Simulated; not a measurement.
The numbers below are computed, except where a source is named.
Pm IV, configuration [Xe] 4f4.

Level of theory: Dirac Kohn-Sham, PBEsol, spin-unpolarised, spherical densities, finite nucleus; open shells fill j = l - 1/2 first; Fermi nuclear charge, rms radius 4.962 fm (a radial shooting solver on a logarithmic mesh with Libxc functionals).

Energy parts (eV):
part                      energy
total                 -272699.15
kinetic                294830.29
electron-nucleus      -665553.73
Hartree                104149.15
exchange-correlation    -6124.85

Orbitals (lengths in bohr, moments of r in powers of bohr):
orbital  occ.  eigenvalue (eV)      <r>  small-component weight
1s1/2       2        -44985.12  0.02319                5.13e-02
2s1/2       2        -7336.960  0.09849                1.12e-02
2p1/2       2        -6950.691  0.08246                1.13e-02
2p3/2       4        -6390.884  0.08898                1.05e-02
3s1/2       2        -1624.457   0.2603                3.50e-03
3p1/2       2        -1458.691   0.2499                3.44e-03
3p3/2       4        -1346.165   0.2625                3.23e-03
3d3/2       4        -1057.633   0.2340                3.12e-03
3d5/2       6        -1033.242   0.2379                3.05e-03
4s1/2       2        -347.5734   0.5922                1.10e-03
4p1/2       2        -284.4515   0.6071                1.03e-03
4p3/2       4        -259.7230   0.6355                9.59e-04
4d3/2       4        -155.7583   0.6795                8.04e-04
4d5/2       6        -151.3423   0.6896                7.85e-04
4f5/2       4         -31.8497   0.9334                4.45e-04
4f7/2       0         -31.3210   0.9434                4.38e-04
5s1/2       2         -69.1866    1.406                2.45e-04
5p1/2       2         -51.5779    1.559                1.99e-04
5p3/2       4         -47.9084    1.637                1.82e-04

The highest occupied level is 4f5/2 at -31.850 eV. The electron density at the nucleus is 4.92e+05 e/bohr^3.

Run time: the calculation behind this took 0.13 s (wall time) on one thread of Arm Neoverse V2. The host was shared with other jobs.
